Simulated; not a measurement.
# Nudged elastic band run: FH6W

input.yaml

```yaml
crystal:
  periodic: [false, false, false]
  atoms:
    - { symbol: W, position_ang: [0.61508, 0.0, 0.290853] }
    - { symbol: H, position_ang: [-1.101376, 0.0, 1.042668] }
    - { symbol: F, position_ang: [2.453479, 0.0, -0.040232] }
    - { symbol: H, position_ang: [-0.123058, 1.516015, 0.411516] }
    - { symbol: H, position_ang: [-1.25615, 0.0, 0.194342] }
    - { symbol: H, position_ang: [-0.123058, -1.516015, 0.411516] }
    - { symbol: H, position_ang: [-0.438336, 0.0, -1.043134] }
    - { symbol: H, position_ang: [0.10342, 0.0, 1.912471] }
magnetization:
  spin_polarized: true
  initial_magnetization: 1
basis:
  gaussian: { orbitals: def2-SVP }
hamiltonian:
  xc: pbe0
neb:
  order_check: false
  images: 7
  f_tol: 0.03
  max_iterations: 60
  final_atoms:
    - { symbol: W, position_ang: [0.28496218, 2.16e-06, -0.37886301] }
    - { symbol: H, position_ang: [-0.5073804, 2.4e-06, 2.96012989] }
    - { symbol: F, position_ang: [1.8560404, -3.44e-06, 0.58732781] }
    - { symbol: H, position_ang: [-0.446251, 1.47233144, -0.76671151] }
    - { symbol: H, position_ang: [-1.21027471, -1.129e-05, 0.39943819] }
    - { symbol: H, position_ang: [-0.4462541, -1.47232356, -0.76672084] }
    - { symbol: H, position_ang: [0.38894974, -1.85e-06, -2.06704042] }
    - { symbol: H, position_ang: [0.21020889, 4.13e-06, 3.21243988] }
  initial_path:
    images:
      - { positions_ang: [[0.61508, 0.0, 0.290853], [-1.101376, 0.0, 1.042668], [2.453479, 0.0, -0.040232], [-0.123058, 1.516015, 0.411516], [-1.25615, 0.0, 0.194342], [-0.123058, -1.516015, 0.411516], [-0.438336, 0.0, -1.043134], [0.10342, 0.0, 1.912471]] }
      - { positions_ang: [[0.46600968, 0.0, 0.21805879], [-0.84460117, 0.0, 1.27387005], [2.30679244, 0.0, -0.00840351], [-0.08759382, 1.56701125, 0.30855604], [-1.36693263, 0.0, 0.12535959], [-0.08759382, -1.56701125, 0.30855604], [-0.30373638, 0.0, -1.21195127], [0.0476567, 0.0, 2.16595428]] }
      - { positions_ang: [[0.31693935, 0.0, 0.14526457], [-0.58782633, 0.0, 1.50507209], [2.16010588, 0.0, 0.02342498], [-0.05212965, 1.6180075, 0.20559607], [-1.47771525, 0.0, 0.05637719], [-0.05212965, -1.6180075, 0.20559607], [-0.16913676, 0.0, -1.38076853], [-0.00810659, 0.0, 2.41943756]] }
      - { positions_ang: [[0.16786903, 0.0, 0.07247036], [-0.3310515, 0.0, 1.73627414], [2.01341931, 0.0, 0.05525347], [-0.01666547, 1.66900375, 0.10263611], [-1.58849788, 0.0, -0.01260522], [-0.01666547, -1.66900375, 0.10263611], [-0.03453714, 0.0, -1.5495858], [-0.06386989, 0.0, 2.67292084]] }
      - { positions_ang: [[0.01879871, 0.0, -0.00032385], [-0.07427666, 0.0, 1.96747618], [1.86673275, 0.0, 0.08708195], [0.01879871, 1.72, -0.00032385], [-1.69928051, 0.0, -0.08158763], [0.01879871, -1.72, -0.00032385], [0.10006249, 0.0, -1.71840307], [-0.11963319, 0.0, 2.92640412]] }
      - { positions_ang: [[0.08533958, 5.4e-07, -0.09495864], [-0.1825526, 6.0e-07, 2.21563961], [1.86405966, -8.6e-07, 0.21214342], [-0.09746372, 1.65808286, -0.19192077], [-1.57702906, -2.82e-06, 0.03866883], [-0.09746449, -1.65808089, -0.1919231], [0.1722843, -4.6e-07, -1.80556241], [-0.03717267, 1.03e-06, 2.99791306]] }
      - { positions_ang: [[0.15188045, 1.08e-06, -0.18959343], [-0.29082853, 1.2e-06, 2.46380304], [1.86138658, -1.72e-06, 0.33720488], [-0.21372615, 1.59616572, -0.38351768], [-1.45477761, -5.65e-06, 0.15892528], [-0.21372769, -1.59616178, -0.38352234], [0.24450611, -9.2e-07, -1.89272174], [0.04528785, 2.06e-06, 3.069422]] }
      - { positions_ang: [[0.21842131, 1.62e-06, -0.28422822], [-0.39910447, 1.8e-06, 2.71196647], [1.85871349, -2.58e-06, 0.46226635], [-0.32998858, 1.53424858, -0.5751146], [-1.33252616, -8.47e-06, 0.27918174], [-0.3299909, -1.53424267, -0.57512159], [0.31672792, -1.38e-06, -1.97988108], [0.12774837, 3.1e-06, 3.14093094]] }
      - { positions_ang: [[0.28496218, 2.16e-06, -0.37886301], [-0.5073804, 2.4e-06, 2.96012989], [1.8560404, -3.44e-06, 0.58732781], [-0.446251, 1.47233144, -0.76671151], [-1.21027471, -1.129e-05, 0.39943819], [-0.4462541, -1.47232356, -0.76672084], [0.38894974, -1.85e-06, -2.06704042], [0.21020889, 4.13e-06, 3.21243988]] }
```

Run as:

```bash
$ dft run input.yaml --threads 2 --pin off --max-ram 3072MiB --backend cpu --events-out ev --progress --plain --runs-dir out
```

Output, in part (warnings, iteration lines, the closing report on the highest movable image, with atoms numbered from 0):

```
NEB end point (image 0): max|allowed force component| = 1.983e-3 eV/Å (the criterion of neb.relax_end_points is 1.000e-2)
NEB end point (image 8): max|allowed force component| = 2.356e-2 eV/Å (the criterion of neb.relax_end_points is 1.000e-2)
NEB iter   1: max|band force component| = 6.610e0 eV/Å  barrier→ = 4.5389 eV  barrier← = 3.9082 eV  Δτ_max = 0.2000 Å  (480 SCF iters)
NEB iter   2: max|band force component| = 7.332e0 eV/Å  barrier→ = 2.9687 eV  barrier← = 2.3380 eV  Δτ_max = 0.1014 Å  (314 SCF iters)
NEB iter   3: max|band force component| = 1.793e0 eV/Å  barrier→ = 2.2942 eV  barrier← = 1.6635 eV  Δτ_max = 0.2000 Å  (288 SCF iters)
NEB iter   4: max|band force component| = 1.273e0 eV/Å  barrier→ = 1.4310 eV  barrier← = 0.8003 eV  Δτ_max = 0.2000 Å  (281 SCF iters)
NEB iter   5: max|band force component| = 8.836e-1 eV/Å  barrier→ = 1.1289 eV  barrier← = 0.4982 eV  Δτ_max = 0.2000 Å  (275 SCF iters)
NEB iter   6: max|band force component| = 1.119e0 eV/Å  barrier→ = 1.1634 eV  barrier← = 0.5327 eV  Δτ_max = 0.0994 Å  (262 SCF iters)
NEB iter   7: max|band force component| = 6.504e-1 eV/Å  barrier→ = 1.1061 eV  barrier← = 0.4754 eV  Δτ_max = 0.1009 Å  (258 SCF iters)
NEB iter   8: max|band force component| = 8.189e-1 eV/Å  barrier→ = 1.1365 eV  barrier← = 0.5058 eV  Δτ_max = 0.0508 Å  (267 SCF iters)
NEB iter   9: max|band force component| = 4.074e-1 eV/Å  barrier→ = 1.1213 eV  barrier← = 0.4906 eV  CI = image 3  Δτ_max = 0.0499 Å  (258 SCF iters)
NEB iter  10: max|band force component| = 1.733e-1 eV/Å  barrier→ = 1.1037 eV  barrier← = 0.4730 eV  CI = image 3  Δτ_max = 0.0190 Å  (244 SCF iters)
NEB iter  11: max|band force component| = 1.149e-1 eV/Å  barrier→ = 1.0995 eV  barrier← = 0.4688 eV  CI = image 3  Δτ_max = 0.0229 Å  (250 SCF iters)
NEB iter  12: max|band force component| = 9.101e-2 eV/Å  barrier→ = 1.0981 eV  barrier← = 0.4674 eV  CI = image 3  Δτ_max = 0.0225 Å  (250 SCF iters)
NEB iter  13: max|band force component| = 5.200e-2 eV/Å  barrier→ = 1.0977 eV  barrier← = 0.4670 eV  CI = image 3  Δτ_max = 0.0069 Å  (236 SCF iters)
NEB iter  14: max|band force component| = 2.638e-2 eV/Å  barrier→ = 1.0976 eV  barrier← = 0.4669 eV  CI = image 3  Δτ_max = 0.0000 Å  (468 SCF iters)
Total energy: -4632.53016901 eV, -170.2423436693 hartree
Atom 0 at     0.435029     0.000000     0.047243 Å, force    -0.014748     0.000000    -0.005947 eV/Å
Atom 1 at    -0.558483     0.000000     1.679299 Å, force    -0.000487     0.000000    -0.009342 eV/Å
Atom 2 at     2.271444    -0.000000     0.513833 Å, force     0.010077    -0.000000     0.003728 eV/Å
Atom 3 at    -0.389432     1.462170     0.005791 Å, force    -0.001365     0.006338    -0.001611 eV/Å
Atom 4 at    -1.256187    -0.000000     0.449174 Å, force     0.010351     0.000000     0.006728 eV/Å
Atom 5 at    -0.389432    -1.462170     0.005791 Å, force    -0.001365    -0.006338    -0.001611 eV/Å
Atom 6 at    -0.181570     0.000000    -1.556760 Å, force     0.000231     0.000000     0.008019 eV/Å
Atom 7 at     0.198633     0.000000     2.035629 Å, force    -0.002695     0.000000     0.000035 eV/Å
Dipole moment:     0.046386    -0.000000     0.280448 e Å
```

The forces met the threshold. A vibrational analysis at the climbing image gives 2 clearly imaginary modes (570i, 291i cm⁻¹): a point of higher order. A lower path may pass nearby, or the ends, which weren't checked, may share the extra mode.

Final band (atoms are numbered from 1 in the order of the input):

```csv
image,path coordinate (Å),energy (eV),W1–H2 (Å),W1–H8 (Å),H2–H8 (Å)
0,0.00,0.00,1.87,1.70,1.49
1,0.57,0.05,1.86,1.71,1.43
2,1.14,0.69,1.80,1.79,1.08
3,1.70,1.10,1.91,2.00,0.84
4,2.21,0.89,2.07,2.22,0.79
5,2.72,0.70,2.34,2.49,0.77
6,3.22,0.66,2.69,2.85,0.76
7,3.73,0.64,3.06,3.21,0.76
8,4.23,0.63,3.43,3.59,0.76
```

Run time: 4.3 min on 2 threads of Arm Neoverse V2, on a shared host, peak memory 0.2 GiB.
